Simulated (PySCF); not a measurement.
Al2(mu-NH2)2(Br)4 (Al2Br4H4N2), SMILES [NH2][Al]([Br])[Br].[Al]([NH2])([Br])[Br] (of the two monomers; the molecule is their bridged dimer), neutral, multiplicity 1.

Coordinates come from a B3LYP-D3(BJ)/def2-SVP optimisation. The isomer is the one that the SMILES or the coordinates give; other isomers of the formula were not compared. The values are those of a single conformer.

These are PySCF with r2SCAN/def2-SVP values and carry that method's errors.

Symmetry labels are those of the subgroup D2h that the program uses (full group D2h).

List the valence orbital energies around the gap with their symmetry. (The exact figures need the calculation; the answer reports its results.)


```tsv
orbital	symmetry	energy (eV)
HOMO−7	Ag	-7.95
HOMO−6	B3u	-7.91
HOMO−5	B1u	-7.69
HOMO−4	Au	-7.63
HOMO−3	B1g	-7.60
HOMO−2	B2g	-7.54
HOMO−1	B2u	-7.51
HOMO	B3g	-7.41
LUMO	Ag	-0.69
LUMO+1	B3u	-0.15
LUMO+2	B2u	0.21
LUMO+3	B1u	0.29
```
